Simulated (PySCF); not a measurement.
From one molecule to another.

First species: C₄H₁₀F₃PSi₂.
InChI=1S/C4H10F3PSi2/c5-10(6,7)9(8)4-2-1-3-4/h4,9H,1-3,8H2/t9-/m1/s1

Second species: C₅H₈O₃.
Atom-mapped SMILES: `[CH3:1][C@H:2]([OH:3])/[CH:4]=[CH:5]\[O:6][CH:7]=[O:8]` (hydrogens: H9, H10, H11 on C1; H12 on C2; H13 on O3; H14 on C4; H15 on C5; H16 on C7)

Levels: PBE0/pcSseg-1 for dipole moment, HOMO energy, LUMO energy and HOMO–LUMO gap; GFN2-xTB for rotational constant A and rotational constant C. Geometries: GFN2-xTB. Each structure is a single optimised conformer of the isolated species, non-relativistic unless stated; the electronic structure was computed with PySCF and density fitting.

Dipoles, sizes and rotational constants follow the conformer. The torsions of the flexible species, by atom-mapped SMILES:
- `[F:1][Si:2]([F:3])([F:4])[Si@@H:5]([PH2:6])[CH:7]1[CH2:8][CH2:9][CH2:10]1`: F1–Si2–Si5–P6 -71°, Si2–Si5–C7–C8 73°, H–P6–Si5–Si2 58°, H–P6–Si5–Si2 -34°
- `[CH3:1][C@H:2]([OH:3])/[CH:4]=[CH:5]\[O:6][CH:7]=[O:8]`: C1–C2–C4–C5 -141°, C4–C5–O6–C7 -58°, C5–O6–C7–O8 -2°, H–O3–C2–C1 176°

| property | column X | column Y |
| --- | --- | --- |
| dipole moment | 3.25 D | 2.79 D |
| HOMO energy | -7.91 eV | -7.49 eV |
| LUMO energy | -0.98 eV | -0.65 eV |
| HOMO–LUMO gap | 6.93 eV | 6.84 eV |
| rotational constant A | 1.035 GHz | 3.459 GHz |
| rotational constant C | 0.414 GHz | 1.220 GHz |

(1) Which column belongs to which species?

(2) How does each property change from the first species to the second?

Answers

(1) Column X is the first species and column Y the second. The first has 20 atoms and 104 electrons, the second 16 and 62.

(2) dipole moment -0.46 D; HOMO energy +0.42 eV; LUMO energy +0.33 eV; HOMO–LUMO gap -0.09 eV; rotational constant A +2.424 GHz; rotational constant C +0.806 GHz.

On the first: The dipole matches unit charges of opposite sign 0.68 Å apart (1 e·Å = 4.8032 D).

On the second: The dipole matches unit charges of opposite sign 0.58 Å apart (1 e·Å = 4.8032 D).

Time and hardware: of two timed runs behind this (PBE0/pcSseg-1 NMR shielding; inputs of 16 to 20 atoms), the shorter needed 45 s of wall time and the longer 1.7 min, on one thread of Arm Neoverse N1 (where recorded). Some hosts were shared, so the times are rough.
